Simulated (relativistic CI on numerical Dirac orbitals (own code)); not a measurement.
**Forbidden transitions in Bh57+**

These numbers are calculated, not measured: Dirac-Coulomb-Breit CI, KLI orbitals optimised for each configuration, QED by a radiative potential, unscaled Slater integrals (own radial code, finite nucleus).

Configuration list (outside the closed core [Ar] 3d10): 4s2.4p6.4d10.4f4, 4s2.4p6.4d10.4f3.5s, 4s2.4p5.4d10.4f5, 4s2.4p6.4d10.4f2.5s2, 4s.4p6.4d10.4f5, 4s2.4p6.4d10.4f2.5s.5p, 4s2.4p6.4d10.4f3.5d, 4s2.4p6.4d9.4f3.5s2, 4s2.4p6.4d10.4f2.5p2, 4s2.4p6.4d10.4f3.6s. Levels of other configurations are missing.

```csv
λ vac (Å),Lower,Upper,Type,A (s⁻¹),gf,Branching (%)
212.19,4s2.4p6.4d10.4f4 3H_4 [1],4s2.4p6.4d10.4f4 3G_5 [19],M1,1.75e+04,1.30e-06,55.7
228.02,4s2.4p6.4d10.4f4 3H_4 [1],4s2.4p6.4d10.4f4 3G_4 [17],M1,1.06e+04,7.41e-07,26.4
240.56,4s2.4p6.4d10.4f4 3F_2 [2],4s2.4p6.4d10.4f4 5D_2 [21],M1,3.03e+04,1.31e-06,68.8
260.64,4s2.4p6.4d10.4f4 3H_4 [1],4s2.4p6.4d10.4f4 3F_4 [15],M1,1.94e+04,1.77e-06,81.9
283.08,4s2.4p6.4d10.4f4 3F_2 [2],4s2.4p6.4d10.4f4 5D_1 [16],M1,2.17e+04,7.81e-07,7.2
287.76,4s2.4p6.4d10.4f4 3H_4 [1],4s2.4p6.4d10.4f4 3I_5 [14],M1,3.03e+04,4.13e-06,85.3
312.67,4s2.4p6.4d10.4f4 5I_5 [4],4s2.4p6.4d10.4f4 5I_5 [26],M1,1.33e+05,2.15e-05,21.4
314.71,4s2.4p6.4d10.4f4 5I_5 [4],4s2.4p6.4d10.4f4 3H_4 [25],M1,1.43e+05,1.92e-05,17.4
320.30,4s2.4p6.4d10.4f4 3H_4 [1],4s2.4p6.4d10.4f4 5G_3 [12],M1,2.14e+04,2.31e-06,4.7
334.09,4s2.4p6.4d10.4f4 3H_4 [1],4s2.4p6.4d10.4f4 3G_3 [9],M1,1.31e+05,1.53e-05,90.9
348.75,4s2.4p6.4d10.4f4 5I_4 [5],4s2.4p6.4d10.4f4 5I_5 [26],M1,3.90e+05,7.82e-05,62.6
351.29,4s2.4p6.4d10.4f4 5I_4 [5],4s2.4p6.4d10.4f4 3H_4 [25],M1,4.83e+05,8.03e-05,58.4
372.53,4s2.4p6.4d10.4f4 3H_4 [1],4s2.4p6.4d10.4f4 5I_4 [5],M1,3.50e+05,6.56e-05,99.9
374.63,4s2.4p6.4d10.4f4 5I_5 [4],4s2.4p6.4d10.4f4 5I_6 [22],M1,7.48e+05,2.05e-04,91.2
374.65,4s2.4p6.4d10.4f4 3F_2 [2],4s2.4p6.4d10.4f4 3P_2 [13],M1,7.13e+04,7.50e-06,99.5
394.03,4s2.4p6.4d10.4f4 3G_3 [9],4s2.4p6.4d10.4f4 3H_4 [25],M1,1.85e+05,3.87e-05,22.4
394.75,4s2.4p6.4d10.4f4 3F_2 [2],4s2.4p6.4d10.4f4 5G_3 [12],M1,4.35e+05,7.11e-05,95.3
401.30,4s2.4p6.4d10.4f4 3L_7 [8],4s2.4p6.4d10.4f4 3M_8 [24],M1,1.24e+05,5.08e-05,31.8
408.35,4s2.4p6.4d10.4f4 3F_2 [2],4s2.4p6.4d10.4f4 5G_2 [11],M1,1.93e+05,2.42e-05,99.9
409.28,4s2.4p6.4d10.4f4 3M_8 [10],4s2.4p6.4d10.4f4 3M_8 [24],M1,2.66e+05,1.14e-04,68.2
409.78,4s2.4p6.4d10.4f4 3K_6 [7],4s2.4p6.4d10.4f4 5I_7 [23],M1,2.61e+05,9.87e-05,60.5
415.92,4s2.4p6.4d10.4f4 3F_2 [2],4s2.4p6.4d10.4f4 3G_3 [9],M1,1.26e+04,2.28e-06,8.7
422.22,4s2.4p6.4d10.4f4 3L_7 [8],4s2.4p6.4d10.4f4 5I_7 [23],M1,1.68e+05,6.72e-05,38.8
424.89,4s2.4p6.4d10.4f4 3H_4 [1],4s2.4p6.4d10.4f4 5I_5 [4],M1,4.47e+05,1.33e-04,100.0
444.99,4s2.4p6.4d10.4f4 3F_2 [2],4s2.4p6.4d10.4f4 5F_1 [6],M1,2.14e+05,1.90e-05,100.0
446.18,4s2.4p6.4d10.4f4 3P_0 [3],4s2.4p6.4d10.4f4 5D_1 [16],M1,2.78e+05,2.49e-05,92.3
465.68,4s2.4p6.4d10.4f4 3K_6 [7],4s2.4p6.4d10.4f4 5I_6 [22],M1,7.08e+04,2.99e-05,8.6
493.00,4s2.4p6.4d10.4f4 5I_4 [5],4s2.4p6.4d10.4f4 3G_5 [19],M1,3.79e+03,1.52e-06,12.1
587.85,4s2.4p6.4d10.4f4 5I_4 [5],4s2.4p6.4d10.4f4 3G_4 [17],M1,6.60e+03,3.08e-06,16.5
791.51,4s2.4p6.4d10.4f4 5G_3 [12],4s2.4p6.4d10.4f4 3G_4 [17],M1,1.98e+04,1.68e-05,49.6
```

Terms are leading LS components. Brackets give the number of a level in order of energy, since labels repeat. The list gives strong lines, with weight on those to low levels, among the lowest 200 of 2929 levels, so that lines to higher ones, which can be the strongest, are missing. Levels whose partners in the same complex of configurations lie outside the list can be far off, and so can their lines. Rates are taken at the computed energies, electric ones in the length gauge.

At this charge energies of transitions that change n are usually good to better than 1 %, and those within a shell (Δn = 0) to a few per cent.

LS names give the leading component of a level, which can be under half, so a name can repeat, a term be missing and a line seem to break the LS rules.

The run behind this took 3.2 s of wall time on one thread (processor not recorded).
